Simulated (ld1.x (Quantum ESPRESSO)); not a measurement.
Transferability test, PAW potential for copper

ld1.x (Quantum ESPRESSO) 7.5 input, shortened:

```
&input
   title='Cu', zed=29., rel=1, dft='PBE', iswitch=3,
   config='[Ar] 3d10 4s1 4p0'
 /
 &inputp
   pseudotype=3, lpaw=.true., tm=.true., lloc=-1, rcloc=1.95,
   nlcc=.false.,
   which_augfun='GAUSS', rmatch_augfun=1.00
 /
6
4S  1  0   1.00   0.00  1.55  2.00  0.0
4S  1  0   0.00   0.80  1.55  2.00  0.0
4P  2  1   0.00   0.00  2.85  3.80  0.0
4P  2  1   0.00   1.75  2.85  3.80  0.0
3D  3  2  10.00   0.00  1.10  1.50  0.0
3D  3  2   0.00   0.05  1.10  1.50  0.0
 &test
   configts(1)='3d10 4s1 4p0'
 /
```

Energies are relative to the spin-unpolarised reference configuration 3d10 4s1 4p0; without spin polarisation the order of configurations can differ from experiment.

| valence configuration | charge | ΔE all-electron (eV) | error AE − PS (meV) |
| --- | --- | --- | --- |
| 3d10 4s0 4p0 | +1 | 8.148 | +5.0 |
| 3d9 4s0 4p0 | +2 | 29.480 | -91 |
| 3d8 4s0 4p0 | +3 | 68.500 | -637 |
| 3d10 4s0.5 4p0 | +0.5 | 3.162 | +0.3 |
| 3d9 4s2 4p0 | 0 | 1.970 | -63 |
| 3d10 4s0 4p1 | 0 | 4.137 | -2.4 |
| 3d9 4s1 4p0 | +1 | 11.578 | -70 |

Cost: the run behind this took 2.9 s on one thread (processor not recorded).
